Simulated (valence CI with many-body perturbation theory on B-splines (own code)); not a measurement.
# E1 transitions of Og104+

Calculated by relativistic CI+MBPT: four valence electrons over a frozen Dirac-Fock core [Ne], radial functions for each j: 11 s, 11 p, 10 d, 8 f, 5 g, 2 h, with the one-electron correlation potential Σ1, the two-electron term Σ2, the three-electron term Σ3, Breit, model QED; selected CI, second order for the rest, scaled by the run's own slope (own B-spline code, finite nucleus).

The last digits are not significant, and no measured levels were compared; by estimate large intervals hold to a few tenths of a per cent, small ones and those within an open d or f shell to about a per cent. Among the levels kept, up to 900 cm⁻¹ of a level comes from second order outside the variational space, and about a tenth of that is noise between levels of different J, which matters for small intervals. The start configuration was taken from a lighter ion of the sequence.

Lines 1 to 50 of 571 in falling wavelength, among levels below 13609 eV, chosen from the strongest by gf and those to the six lowest levels. Wavelengths and rates use the calculated energies. Electric multipoles are in the length gauge, E1 and E2 with the static RPA response of the core. Weak lines are less certain than strong ones. Lines between different terms over intervals too small for the method are left out, as are lines whose strength nearly cancels. The highest levels of a list are the least certain.

Levels are named by their leading jj configuration (3d3/2^4 stands for four electrons in 3d with j = 3/2), which in mixed levels can hold well under half, so a name can repeat and another be missing. Letters in brackets count levels of one name in rising energy.

```csv
λ vac (nm),Upper,Lower,A (s⁻¹),S (a.u.)
5.569,(3s^2 3p1/2 4f7/2) J=3,(3s^2 3p1/2 4d5/2) J=2,8.97e+10,5.35e-02
5.540,(3s 3p1/2^2 4f7/2) J=4,(3s 3p1/2^2 4d5/2) J=3,1.20e+11,9.09e-02
5.412,(3s^2 3p1/2 4f7/2) J=4,(3s^2 3p1/2 4d5/2) J=3,1.18e+11,8.33e-02
5.375,(3s 3p1/2^2 4f7/2) J=3,(3s 3p1/2^2 4d5/2) J=2,1.20e+11,6.43e-02
4.126,(3s 3p1/2 3p3/2 3d5/2) J=5,(3s^2 3p3/2 3d5/2) J=4,3.74e+10,1.43e-02
4.097,(3s 3p1/2 3d5/2^2) J=5,(3s^2 3d5/2^2) J=4,4.64e+10,1.73e-02
3.940,(3s 3p1/2^2 3p3/2) J=2,(3s^2 3p1/2 3p3/2) J=2,2.95e+10,4.44e-03
3.934,(3s 3p1/2^2 4f5/2) J=3,(3s^2 3p1/2 4f5/2) J=2,8.31e+10,1.75e-02
3.829,(3s 3p1/2^2 4d5/2) J=3,(3s^2 3p1/2 4d5/2) J=2,1.39e+11,2.70e-02
3.789,(3s 3p1/2^2 3p3/2) J=2,(3s^2 3p1/2 3p3/2) J=1,3.81e+10,5.12e-03
3.748,(3s 3p1/2^2 4f7/2) J=3,(3s^2 3p1/2 4f7/2) J=4,7.15e+10,1.30e-02
3.663,(3s 3p1/2^2 3d3/2) J=1,(3s^2 3p1/2 3d3/2) J=2,7.59e+10,5.52e-03
3.611,(3p1/2^2 3d5/2^2) J=4,(3s 3p1/2 3d5/2^2) J=3 [b],7.59e+10,1.59e-02
3.587,(3p1/2^2 3d5/2^2) J=4,(3s 3p1/2 3d5/2^2) J=4 [b],6.62e+10,1.36e-02
3.505,(3s 3p1/2^2 3d3/2) J=2,(3s^2 3p1/2 3d3/2) J=2,6.32e+10,6.72e-03
3.463,(3s 3p1/2^2 3p3/2) J=1,(3s^2 3p1/2 3p3/2) J=2,9.17e+10,5.64e-03
3.396,(3s 3p1/2^2 3d3/2) J=1,(3s 3p1/2^2 3p3/2) J=1,3.71e+10,2.15e-03
3.346,(3s 3p1/2^2 3p3/2) J=1,(3s^2 3p1/2 3p3/2) J=1,3.56e+10,1.97e-03
3.329,(3p1/2^2 3d5/2^2) J=2,(3s 3p1/2 3d5/2^2) J=3 [a],1.46e+11,1.33e-02
3.324,(3p1/2^2 3d3/2 3d5/2) J=4,(3s 3p1/2 3d3/2 3d5/2) J=4 [b],5.62e+10,9.17e-03
3.268,(3p1/2 3p3/2^2 3d3/2) J=3 [b],(3s 3p3/2^2 3d3/2) J=4,1.20e+11,1.45e-02
3.266,(3p1/2^2 3d5/2^2) J=4,(3s 3p1/2 3d5/2^2) J=5,1.37e+11,2.11e-02
3.259,(3s 3p1/2^2 3d3/2) J=2,(3s 3p1/2^2 3p3/2) J=1,2.12e+10,1.81e-03
3.254,(3p1/2^2 3d3/2 3d5/2) J=4,(3s 3p1/2 3d3/2 3d5/2) J=5,1.38e+11,2.11e-02
3.234,(3p1/2^2 3p3/2 3d5/2) J=4,(3s 3p1/2 3p3/2 3d5/2) J=5,1.08e+11,1.63e-02
3.223,(3s^2 3p1/2 3d3/2) J=2,(3s^2 3p1/2 3p3/2) J=2,3.04e+10,2.51e-03
3.213,(3p1/2^2 3p3/2^2) J=2,(3s 3p1/2 3p3/2^2) J=3,1.55e+11,1.27e-02
3.204,(3p1/2^2 3p3/2 3d3/2) J=3,(3s 3p1/2 3p3/2 3d3/2) J=4,1.50e+11,1.70e-02
3.199,(3p1/2^2 3d3/2^2) J=2,(3p1/2^2 3p3/2 3d3/2) J=3,1.13e+11,9.09e-03
3.179,(3s 3p1/2^2 4f5/2) J=2,(3s 3p1/2^2 4d3/2) J=1,4.99e+11,3.95e-02
3.178,(3p1/2^2 3d3/2 3d5/2) J=3,(3s 3p1/2 3d3/2 3d5/2) J=4 [a],1.26e+11,1.39e-02
3.163,(3s^2 3p1/2 4f5/2) J=3,(3s^2 3p1/2 4d3/2) J=2,5.46e+11,5.97e-02
3.135,(3s 3p1/2^2 4f5/2) J=3,(3s 3p1/2^2 4d3/2) J=2,4.86e+11,5.17e-02
3.121,(3s^2 3p1/2 3d3/2) J=2,(3s^2 3p1/2 3p3/2) J=1,5.27e+08,3.95e-05
3.101,(3s^2 3p1/2 4f5/2) J=2,(3s^2 3p1/2 4d3/2) J=1,5.85e+11,4.31e-02
3.035,(3s 3p1/2^2 3d3/2) J=1,(3s 3p1/2^2 3p3/2) J=2,1.46e+10,6.04e-04
2.926,(3s 3p1/2^2 3d3/2) J=2,(3s 3p1/2^2 3p3/2) J=2,2.67e+10,1.65e-03
2.739,(3s 3p1/2^2 4d5/2) J=2,(3s 3p1/2^2 4p3/2) J=1,1.27e+12,6.44e-02
2.713,(3s^2 3p1/2 4d5/2) J=3,(3s^2 3p1/2 4p3/2) J=2,1.41e+12,9.73e-02
2.696,(3s^2 3p1/2 4d5/2) J=2,(3s^2 3p1/2 4p3/2) J=2,1.84e+11,8.91e-03
2.690,(3s^2 3p1/2 4d5/2) J=2,(3s^2 3p1/2 4p3/2) J=1,1.41e+12,6.78e-02
2.682,(3s 3p1/2^2 4d5/2) J=3,(3s 3p1/2^2 4p3/2) J=2,1.28e+12,8.52e-02
2.667,(3s 3p1/2^2 4d5/2) J=2,(3s 3p1/2^2 4p3/2) J=2,1.78e+11,8.31e-03
2.570,(3s^2 3p1/2 3d3/2) J=1,(3s^2 3p1/2 3p3/2) J=2,1.18e+10,2.97e-04
2.506,(3s^2 3p1/2 3d3/2) J=1,(3s^2 3p1/2 3p3/2) J=1,9.38e+09,2.18e-04
1.230,(3s 3p1/2 3d5/2^2) J=4 [b],(3s^2 3d3/2 3d5/2) J=3,7.58e+11,6.27e-03
1.210,(3s 3p1/2 3d3/2 3d5/2) J=3 [d],(3s^2 3d3/2^2) J=2,9.06e+11,5.54e-03
1.204,(3p1/2^2 3d5/2^2) J=4,(3s 3p1/2 3d3/2 3d5/2) J=3 [c],4.98e+11,3.86e-03
1.172,(3s 3p1/2^2 3d5/2) J=3,(3s^2 3p1/2 3d3/2) J=2,4.00e+10,2.23e-04
1.153,(3s 3p1/2 3d5/2^2) J=3 [b],(3s 3p1/2 3p3/2 3d5/2) J=2 [d],2.87e+12,1.52e-02
```

Run time: the calculation behind this needed 2.1 min of wall time on one thread of Arm Neoverse V1. The host was shared, so the time is rough.
